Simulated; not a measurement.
Reactions of CH7BN2O, SMILES `COB(N)N`.

Gas-phase electronic energies from the program, PBE0-D4/def2-TZVP geometries. CCSD(T)/CBS adds triple-zeta CCSD(T) − MP2 to the extrapolated MP2 energy (def2 sets, frozen cores). This one scheme is used for every species. Open shells (•) are unrestricted, without spin–orbit coupling. One conformer a species, not always the lowest. Close contacts that the SMILES don't draw, and that count in the energies: S···B 2.15 Å in `CBCS`.

Order these by ΔE at CCSD(T)/CBS, lowest first. (Best estimate.)
A. `COB(N)N` → `N[B]N`• + `C[O]`•
B. `COB(N)N` + `CBCS` → `CBCSC` + `NB(N)O`
C. `COB(N)N` → `[CH2]` (triplet) + `NB(N)O`
D. `COB(N)N` + H₂ → `NBN` + CH₃OH
E. `COB(N)N` + H₂S → `COB(N)S` + NH₃
F. `COB(N)N` → `NBN` + `C=O`

B (-0.36 eV), E (+0.22 eV), D (+0.85 eV), F (+2.14 eV), C (+3.96 eV), A (+5.95 eV).

Largest T1 diagnostic: 0.019, for `C[O]`•.

Wall times of runs on species here: PBE0-D4/def2-TZVP vibrational analysis (14 runs), 0.15 s to 3.9 min each. They ran on 2 to 4 threads of various AMD EPYC and Arm Neoverse processors (where recorded). Some shared hosts; development build.
